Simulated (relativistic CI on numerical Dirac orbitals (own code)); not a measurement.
# Lv⁺: what numerical and physical settings do to a radial Dirac CI calculation

Reference input:

```
atom Lv  Z=116  charge=1  electrons=115
nucleus A=293  rms_radius_fm=6.1226
hamiltonian dirac-coulomb  breit=on  qed=on  c_scale=1
orbitals kli  potential=per-configuration
slater_scale 1
correlation none
mixing on
grid step=0.0125 r_max=161.8
scf mixing=0.4 start=green max_iterations=150 tolerance=2e-08 node_fill=0.05
configurations
  [Rn] 5f14 6d10 7s2 7p3
  [Rn] 5f14 6d10 7s2 7p2 7d
end
```

Computed lowest total energy -52049.58096 Ha, first excitation 54581.6 cm⁻¹, 25 SCF steps. Runs with settings changed; * marks those that are bad on purpose:

```
                 Changed    Outcome  Lowest level  ΔE (Ha)  First excitation (cm⁻¹)  SCF steps                                                                  Message
nuclear radius 7.9594 fm  converged   7p3 2P°_3/2     82.9                  54304.3         25                                                                         
           QED terms off  converged   7p3 2P°_3/2    -64.6                  54665.1         25                                                                         
          Breit term off  converged   7p3 2P°_3/2    -92.1                  54730.5         25                                                                         
    SCF tolerance 0.0001  converged   7p3 2P°_3/2    5e-07                  54581.6         19                                                                         
        Slater scale 5 *  converged   7p3 4S°_3/2  -0.0699                  56319.3         25                                                                         
              charge 0 *    refused                                                          0  configuration [Rn] 5f14 6d10 7s2 7p3 has 115 electrons, the ion has 116
```

With so few configurations and no correlation, terms lie too far apart (by 10 to 50 % near neutrality), their order can be wrong, and levels of other configurations are missing.
